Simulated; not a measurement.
Relaxation path of B3N (start arrangement: planar ring, atoms in the order N-B-B-B). Calculation: PBE-D3(BJ)/def2-TZVP, restricted as run.

```xyz
4

N      1.1081     0.0000     0.0000
B      0.0000     1.1081     0.0000
B     -1.1081     0.0000     0.0000
B      0.0000    -1.1081     0.0000
```
Charge 0, spin multiplicity 1.

Energy above the end point at the optimiser's evaluations (trial steps that it rejected included):

```
evaluation | kcal/mol
        1 | ############################## 24.77
        2 | ########### 9.19
        3 | ## 1.28
        4 |  0.07
        5 |  0.02
        6 |  0.00
        7 |  0.00
        8 |  0.00
```

Distances along the way (Å):

| evaluation | B2–B3 | B3–B4 | N1–B2 |
|---|---|---|---|
| 1 | 1.57 | 1.57 | 1.57 |
| 2 | 1.62 | 1.62 | 1.50 |
| 3 | 1.70 | 1.70 | 1.39 |
| 5 | 1.77 | 1.77 | 1.39 |
| 6 | 1.77 | 1.77 | 1.39 |
| 8 | 1.78 | 1.78 | 1.39 |

Outcome: the network of the start is kept, and the end is planar, 4 bonds (3 B with 2 neighbours, 1 N with 2 neighbours), SMILES B1=BN=B1; minimum (C2v). The multiplicity was held at 1; other spin states were not compared, and one may lie lower.
